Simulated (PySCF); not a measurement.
Members of one series of related molecules.

All values: PBE0/def2-SVPD (PySCF) at GFN2-xTB geometries, gas phase, one conformer each. Core orbitals are frozen in the response; Δα² is half the sum of the squared differences of the principal polarisabilities.

(1) Rank by HOMO–LUMO gap, highest first.
A. `[SiH3]C=C=S`
B. `C([SiH3])(N(C)C)=C=S`
C. `FCC([SiH3])=C=S`

(2) Rank by polarisability anisotropy Δα, lowest first.
A. `[SiH3]C=C=S`
B. `CN(C)C([SiH3])=C=S`
C. `[O:1]=[S:2](=[O:3])([OH:4])[C:5]([SiH3:6])=[C:7]=[S:8]` with O1–S2–O4–H 7°, O1–S2–C5–Si6 150°
D. `[SiH3]C(=C=S)N([SiH3])[SiH3]`

(3) Rank by dipole moment, lowest first.
A. `[F:1][CH2:2][C:3]([SiH3:4])=[C:5]=[S:6]` with F1–C2–C3–Si4 40°
B. `[SiH3]C=C=S`
C. `CN(C)C([SiH3])=C=S`
D. `[F:1][CH:2]([F:3])[C:4]([SiH3:5])=[C:6]=[S:7]` with F1–C2–C4–Si5 -58°
E. `[O:1]=[S:2](=[O:3])([OH:4])[C:5]([SiH3:6])=[C:7]=[S:8]` with O1–S2–O4–H 7°, O1–S2–C5–Si6 150°
F. `[SiH3]C(=C=S)N([SiH3])[SiH3]`

## Answers

(1) A (4.57 eV), C (4.39 eV), B (3.33 eV).

(2) A (8.89 Å³), B (9.37 Å³), C (9.74 Å³), D (10.33 Å³).

(3) A (0.96 D), D (1.19 D), B (1.39 D), F (1.76 D), C (2.37 D), E (2.88 D).

All values together:

```json
{"SMILES": "[SiH3]C=C=S", "change": "parent", "formula": "C2H4SSi", "μ (D)": "1.39", "HOMO (eV)": "-6.70", "LUMO (eV)": "-2.13", "α (Å³)": "11.31", "Δα (Å³)": "8.89", "electrons": "46", "α per electron (Å³)": "0.246"}
{"SMILES": "[SiH3]C(=C=S)CCl", "change": "H on C replaced by CH2Cl", "formula": "C3H5ClSSi", "μ (D)": "1.71", "HOMO (eV)": "-6.82", "LUMO (eV)": "-2.43", "α (Å³)": "15.43", "Δα (Å³)": "9.28", "electrons": "70", "α per electron (Å³)": "0.220"}
{"SMILES": "O=S(=O)(O)C([SiH3])=C=S", "change": "H on C replaced by SO3H", "formula": "C2H4O3S2Si", "μ (D)": "2.88", "HOMO (eV)": "-7.62", "LUMO (eV)": "-3.25", "α (Å³)": "15.75", "Δα (Å³)": "9.74", "electrons": "86", "α per electron (Å³)": "0.183"}
{"SMILES": "FCC([SiH3])=C=S", "change": "H on C replaced by CH2F", "formula": "C3H5FSSi", "μ (D)": "0.96", "HOMO (eV)": "-6.74", "LUMO (eV)": "-2.35", "α (Å³)": "13.33", "Δα (Å³)": "9.09", "electrons": "62", "α per electron (Å³)": "0.215"}
{"SMILES": "CN(C)C([SiH3])=C=S", "change": "H on C replaced by NMe2", "formula": "C4H9NSSi", "μ (D)": "2.37", "HOMO (eV)": "-5.52", "LUMO (eV)": "-2.20", "α (Å³)": "16.56", "Δα (Å³)": "9.37", "electrons": "70", "α per electron (Å³)": "0.237"}
{"SMILES": "FC(F)C([SiH3])=C=S", "change": "H on C replaced by CHF2", "formula": "C3H4F2SSi", "μ (D)": "1.19", "HOMO (eV)": "-7.15", "LUMO (eV)": "-2.69", "α (Å³)": "13.32", "Δα (Å³)": "8.75", "electrons": "70", "α per electron (Å³)": "0.190"}
{"SMILES": "[SiH3]C(=C=S)N([SiH3])[SiH3]", "change": "H on C replaced by N(SiH3)2", "formula": "C2H9NSSi3", "μ (D)": "1.76", "HOMO (eV)": "-5.82", "LUMO (eV)": "-2.54", "α (Å³)": "20.17", "Δα (Å³)": "10.33", "electrons": "86", "α per electron (Å³)": "0.234"}
```

Conformers: `[SiH3:1][C:2](=[C:3]=[S:4])[CH2:5][Cl:6]` with Si1–C2–C5–Cl6 -74°; `[O:1]=[S:2](=[O:3])([OH:4])[C:5]([SiH3:6])=[C:7]=[S:8]` with O1–S2–O4–H 7°, O1–S2–C5–Si6 150°; `[F:1][CH2:2][C:3]([SiH3:4])=[C:5]=[S:6]` with F1–C2–C3–Si4 40°; `[F:1][CH:2]([F:3])[C:4]([SiH3:5])=[C:6]=[S:7]` with F1–C2–C4–Si5 -58°.

Problem. Give the shifts from the parent, `[SiH3]C=C=S`.

Solution. 
| SMILES | change in μ (D) | change in HOMO (eV) | change in LUMO (eV) | change in mean α (Å³) |
| --- | --- | --- | --- | --- |
| [SiH3]C(=C=S)CCl | +0.32 | -0.12 | -0.30 | +4.12 |
| O=S(=O)(O)C([SiH3])=C=S | +1.49 | -0.92 | -1.12 | +4.44 |
| FCC([SiH3])=C=S | -0.43 | -0.04 | -0.22 | +2.02 |
| CN(C)C([SiH3])=C=S | +0.98 | +1.18 | -0.07 | +5.25 |
| FC(F)C([SiH3])=C=S | -0.20 | -0.45 | -0.56 | +2.01 |
| [SiH3]C(=C=S)N([SiH3])[SiH3] | +0.37 | +0.88 | -0.41 | +8.86 |

Problem. How closely does the mean polarisability follow the number of electrons in this set?

Solution. The correlation coefficient is 0.83; α per electron runs from 0.183 to 0.246 Å³.

Run times: 7 timed runs behind this (TDDFT PBE0/def2-SVPD; inputs of 8 to 16 atoms) took 8.8 to 59 s of wall time each (median 17 s), on one thread of various AMD EPYC, Arm Neoverse and Intel Xeon processors. The hosts were shared with other jobs, which can slow a run.
